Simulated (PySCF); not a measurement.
Field gradients from PBE0/pcSseg-1 densities (PySCF, non-relativistic) at PBE0-D3(BJ)/def2-SVP geometries, isolated species, one conformer each; χzz is the principal value of largest magnitude, with Q(14N) = 0.02044 b. With so small a basis the couplings can be 20 % off.

(1) These 14N couplings (χzz in MHz, η) are listed in rising order: (-5.991, 0.17); (-5.492, 0.43); (-4.867, 0.27); (-2.900, 0.03). Assign them to: the secondary amine nitrogen of `C1=CCNC1`; the imine nitrogen of `C=C/N=C\C`; the imine nitrogen of `C=CCN=C`; the nitrogen bonded to B and 3 C of `[H]B([H])([H])<-N(C)(C)CC`.

## Answers

(1) -5.991 MHz, η 0.17: the secondary amine nitrogen of `C1=CCNC1`; -5.492 MHz, η 0.43: the imine nitrogen of `C=CCN=C`; -4.867 MHz, η 0.27: the imine nitrogen of `C=C/N=C\C`; -2.900 MHz, η 0.03: the nitrogen bonded to B and 3 C of `[H]B([H])([H])<-N(C)(C)CC`.

All sites together:

```
nucleus                                                           site  Vzz (au)     η  χzz (MHz)
    14N                       the secondary amine nitrogen of C1=CCNC1    -1.247  0.17     -5.991
    14N                                the imine nitrogen of C=C/N=C\C    -1.013  0.27     -4.867
    14N                                  the imine nitrogen of C=CCN=C    -1.144  0.43     -5.492
    14N  the nitrogen bonded to B and 3 C of [H]B([H])([H])<-N(C)(C)CC    -0.604  0.03     -2.900
```

Run times: 4 timed runs behind this (PBE0/pcSseg-1 NMR shielding; inputs of 12 to 20 atoms) took 7.9 to 65 s of wall time each, on one thread of AMD EPYC (where recorded). Some hosts were shared with other jobs, which can slow a run.
